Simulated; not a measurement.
Results of a calculation; reference values are marked as such.
Q: Coulomb parameter of the 5f shell of the fermium ion Fm2+ in the model configuration [Rn] 5f11 6d1, as a second difference U = [E(n + 0.5) + E(n - 0.5) - 2 E(n)] / (0.5)^2 with all orbitals relaxed. "Bare": the charge of the atom changes with n. "Screened": the 6d shell takes up the change at fixed total charge, which measures U(5f,5f) + U(6d,6d) - 2 U(5f,6d). Code: a radial shooting solver on a logarithmic mesh with Libxc functionals. Model: Dirac Kohn-Sham, PBE, spin-unpolarised, spherical densities, finite nucleus; open shells are shared between the two j in proportion to 2j + 1; Fermi nuclear charge, rms radius 5.89 fm (estimated from 0.836 A^(1/3) + 0.57 fm). Estimate both.

A: U(bare) = 14.416 eV, U(screened by 6d) = 3.137 eV.

Cost: 5 timed runs behind this needed 0.2 to 0.21 s of wall time each (median 0.2 s), on one thread of Arm Neoverse V2. The hosts were shared with other jobs, which can slow a run.
